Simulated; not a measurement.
The nobelium ion No2+, configuration [Rn] 5f14. Method: Dirac Kohn-Sham, BLYP, spin-unpolarised, spherical densities, finite nucleus; Fermi nuclear charge, rms radius 5.9 fm (estimated from 0.836 A^(1/3) + 0.57 fm); computed with a radial shooting solver on a logarithmic mesh with Libxc functionals.

Unscreened Slater integrals over Kohn-Sham orbitals (eV). Large and small components are both included. Empty in this configuration: 7s1/2.

\begin{tabular}{lr}
integral & value \\ \hline
F0(5f7/2,5f7/2) & 23.270 \\
F2(5f7/2,5f7/2) & 11.346 \\
F4(5f7/2,5f7/2) & 7.3621 \\
F6(5f7/2,5f7/2) & 5.3925 \\
F0(5f7/2,5f5/2) & 23.706 \\
F2(5f7/2,5f5/2) & 11.582 \\
F4(5f7/2,5f5/2) & 7.5245 \\
G2(5f7/2,5f5/2) & 11.560 \\
G4(5f7/2,5f5/2) & 7.5129 \\
G6(5f7/2,5f5/2) & 5.5071 \\
F0(5f7/2,6p3/2) & 17.281 \\
F2(5f7/2,6p3/2) & 7.1416 \\
G2(5f7/2,6p3/2) & 4.4142 \\
G4(5f7/2,6p3/2) & 3.2547 \\
F0(5f7/2,6p1/2) & 19.895 \\
G4(5f7/2,6p1/2) & 4.8221 \\
F0(5f7/2,7s1/2) & 9.7785 \\
G3(5f7/2,7s1/2) & 0.58280 \\
F0(5f5/2,5f5/2) & 24.163 \\
F2(5f5/2,5f5/2) & 11.843 \\
F4(5f5/2,5f5/2) & 7.7070 \\
F0(5f5/2,6p3/2) & 17.447 \\
F2(5f5/2,6p3/2) & 7.0502 \\
G2(5f5/2,6p3/2) & 4.1627 \\
G4(5f5/2,6p3/2) & 3.0995 \\
F0(5f5/2,6p1/2) & 20.148 \\
G2(5f5/2,6p1/2) & 6.4880 \\
F0(5f5/2,7s1/2) & 9.8117 \\
G3(5f5/2,7s1/2) & 0.53529 \\
F0(6p3/2,6p3/2) & 14.971 \\
F2(6p3/2,6p3/2) & 8.1382 \\
F0(6p3/2,6p1/2) & 16.287 \\
G2(6p3/2,6p1/2) & 7.9667 \\
F0(6p3/2,7s1/2) & 9.3520 \\
G1(6p3/2,7s1/2) & 1.3907 \\
F0(6p1/2,6p1/2) & 18.198 \\
F0(6p1/2,7s1/2) & 9.5788 \\
G1(6p1/2,7s1/2) & 0.65336 \\
F0(7s1/2,7s1/2) & 7.7714 \\
\end{tabular}

The calculation behind this needed 0.21 s of wall time on one thread (processor not recorded).
